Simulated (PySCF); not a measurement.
C4H6OSi.
Atom-mapped SMILES: `[O:1]=[C:2]1[CH:3]=[CH:4][CH2:5][SiH2:6]1` (hydrogens: H7 on C3; H8 on C4; H9, H10 on C5; H11, H12 on Si6)

Jobs on this species (12 atoms, 52 electrons) with PySCF (density fitting). Hardware of each: one thread, Arm Neoverse V2 (aarch64), no GPU, shared host. Times come from a shared host and carry two figures at best. Peak memory is the resident size of the whole Python process, interpreter and libraries included.

```json
{"level and settings": "delta-SCF UKS SCAN, pcX-1 on the ionised atom, pcseg-1 elsewhere, spin-free X2C", "work": "ΔSCF core ionisation, 7 holes", "basis functions": "140", "SCF cycles": "?", "wall time": "?", "peak memory": "?"}
{"level and settings": "delta-SCF UKS HF, pcX-2 on the ionised atom, pcseg-1 elsewhere, spin-free X2C", "work": "ΔSCF core ionisation, 7 holes", "basis functions": "160", "SCF cycles": "?", "wall time": "?", "peak memory": "?"}
{"level and settings": "PBE0-D3(BJ)/def2-SVP, grid level 1", "work": "geometry optimisation from a GFN2-xTB start shaken at random", "basis functions": "118", "SCF cycles": "93", "wall time": "57 s", "peak memory": "0.52 GiB"}
{"level and settings": "delta-SCF UKS B3LYP, pcX-2 on the ionised atom, pcseg-1 elsewhere, spin-free X2C", "work": "ΔSCF core ionisation, 7 holes", "basis functions": "160", "SCF cycles": "113", "wall time": "49 s", "peak memory": "0.60 GiB"}
{"level and settings": "delta-SCF UKS SCAN, pcX-2 on the ionised atom, pcseg-1 elsewhere, spin-free X2C", "work": "ΔSCF core ionisation, 7 holes", "basis functions": "160", "SCF cycles": "132", "wall time": "43 s", "peak memory": "0.56 GiB"}
{"level and settings": "delta-SCF UKS SCAN, pcX-2 on the ionised atom, pcseg-1 elsewhere, non-relativistic", "work": "ΔSCF core ionisation, 7 holes", "basis functions": "160", "SCF cycles": "131", "wall time": "40 s", "peak memory": "0.67 GiB"}
{"level and settings": "delta-SCF UKS SCAN, def2-TZVP on the ionised atom, pcseg-1 elsewhere, spin-free X2C", "work": "ΔSCF core ionisation, 7 holes", "basis functions": "137", "SCF cycles": "131", "wall time": "39 s", "peak memory": "0.60 GiB"}
{"level and settings": "delta-SCF UKS PBE0, pcX-2 on the ionised atom, pcseg-1 elsewhere, spin-free X2C", "work": "ΔSCF core ionisation, 7 holes", "basis functions": "160", "SCF cycles": "114", "wall time": "46 s", "peak memory": "0.60 GiB"}
{"level and settings": "delta-SCF UKS PBE, pcX-2 on the ionised atom, pcseg-1 elsewhere, spin-free X2C", "work": "ΔSCF core ionisation, 7 holes", "basis functions": "160", "SCF cycles": "121", "wall time": "24 s", "peak memory": "0.60 GiB"}
```

Question: Fill in the missing figures.

Answer: 
- delta-SCF UKS SCAN, pcX-1 on the ionised atom, pcseg-1 elsewhere, spin-free X2C; ΔSCF core ionisation, 7 holes: 34 s, 0.60 GiB, 129 SCF cycles
- delta-SCF UKS HF, pcX-2 on the ionised atom, pcseg-1 elsewhere, spin-free X2C; ΔSCF core ionisation, 7 holes: 33 s, 0.60 GiB, 144 SCF cycles

Question: What do all jobs in the table cost together?

Answer: About 6.1 min; the longest takes about 16 % of that, and about 2.4 times as long as the shortest.
